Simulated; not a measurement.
A set of 12 reactions (redistribution), with CCSD(T)/CBS values in kJ/mol:

| reaction | ΔE |
| --- | --- |
| `C=C[Se][GeH3]` + `O[SiH2]S[SiH2][SiH3]` → `[SiH3][SiH2][S][GeH3]` + `C=C[Se][SiH2]O` | 8.0 |
| `[NH2][Ga]([SH])[Cl]` + `CNBOCF` → `C[NH][Ga]([SH])[Cl]` + `NBOCF` | 3.8 |
| `[CH3][AlH][SiH2][SnH3]` + `[F][AlH][F]` → `[CH3][AlH][AlH][F]` + `F[SiH2][SnH3]` | 90.6 |
| `C[SiH2]B(F)Cl` + `C=[C](C)[AlH][CH3]` → `[CH3][AlH][SiH2]C` + `C=C(C)B(F)Cl` | -37.2 |
| `C=C[Se][GeH3]` + `C[SiH2]C(F)(F)F` → `C=C[Se][SiH2]C` + `F[C](F)(F)[GeH3]` | 6.2 |
| `C=C[SiH2]N[SiH3]` + `[SnH3][I]` → `C=C[SiH2]I` + `[SiH3][NH][SnH3]` | 79.9 |
| `ClB(Cl)Br` + `C[CH2][InH][OH]` → `CCB(Cl)Br` + `[OH][InH][Cl]` | -89.2 |
| `[SiH3][SiH2][SnH3]` + `BO[CH2][GeH3]` → `[BH2][SnH2][SiH2][SiH3]` + `O[CH2][GeH3]` | 155.4 |
| `BCl` + `N#[C][GaH][OH]` → `N#CBCl` + `[OH][GaH2]` | 7.9 |
| `[OH][Zr]([OH])([Cl])[Br]` + `C[Si](C)(F)S` → `[OH][Zr]([OH])([SH])[Cl]` + `C[Si](C)(F)Br` | 24.7 |
| `O[Si](O)(F)N[SiH2]Cl` + `BC` → `C[Si](O)(O)F` + `BN[SiH2]Cl` | -61.0 |
| `C[O][GaH][SH]` + `[F][In]([F])[SeH]` → `C[O][GaH][SeH]` + `[F][In]([F])[SH]` | 11.9 |

Isolated molecules relaxed with PBE0-D4/def2-TZVP; ΔE leaves out vibrations. CCSD(T)/CBS is the MP2 limit (def2-TZVPP, def2-QZVPP) plus CCSD(T) − MP2 in def2-TZVPP, frozen cores. This one scheme is used for every species. DFT in def2-TZVPP. def2 core potentials past Kr. For Br, Ga, Ge, I, In, Se, Sn, Zr outer-core shells are correlated without core-valence functions, which leaves a few kJ/mol of doubt a bond. Scalar relativity is left out up to krypton. Each species was taken in one conformer, which may not be the lowest.

(1) Give the mean, mean absolute and largest difference (level minus CCSD(T)/CBS, kJ/mol) for: PBE-D4, r2SCAN-D4, ωB97X-V, ωB97M-V, B2PLYP, PBE, r2SCAN, PBE0, HF/def2-TZVPP, CCSD/def2-TZVPP, HF/def2-QZVPP, MP2/def2-QZVPP, HF/CBS(def2), CCSD/CBS(def2). (Estimate.)

The largest T1 diagnostic in the set is 0.017, for `[OH][Zr]([OH])([SH])[Cl]` (customary mark 0.02).

CCSD(T)/CBS is a level of theory with its own doubt, and the functionals carry their triple-zeta basis error, so these figures describe this set and don't rank the functionals.

Results:

(1) Computed: 
```csv
level,mean,mean absolute,largest
PBE-D4,-2.1,4.2,-16.7
r2SCAN-D4,-0.2,2.8,-11.9
ωB97X-V,-0.2,2.8,-8.2
ωB97M-V,0.9,2.8,9.5
B2PLYP,0.6,3.2,11.3
PBE,-2.3,5.1,-16.6
r2SCAN,-0.3,2.7,-11.8
PBE0,-1.7,3.4,-10.5
HF/def2-TZVPP,1.0,10.5,-30.0
CCSD/def2-TZVPP,0.3,2.0,4.1
HF/def2-QZVPP,1.1,10.6,-29.9
MP2/def2-QZVPP,1.0,2.0,6.8
HF/CBS(def2),1.2,10.6,-29.9
CCSD/CBS(def2),0.1,1.6,-4.2
```

Wall times of runs on species here (4 to 14 atoms): PBE-D4/def2-TZVPP single point (47 runs), 0.6 to 11 s each on 2 to 4 threads, plus one NVIDIA H100 GPU for 2 of the runs; wB97X-V/def2-TZVPP single point (47 runs), 1.5 to 22 s each on 2 to 4 threads, plus one NVIDIA H100 GPU for 2 of the runs; MP2/def2-QZVPP single point (41 runs), 3.3 to 65 s each on 2 to 4 threads, plus one NVIDIA H100 GPU for 4 of the runs; PBE0-D4/def2-TZVP vibrational analysis (34 runs), 3.1 s to 6.8 min each on 2 to 4 threads, plus one NVIDIA H100 GPU for one of the runs. They ran on various AMD EPYC, Arm Neoverse and Intel Xeon processors (where recorded). Some hosts and some GPUs were shared, and the program was a development build.
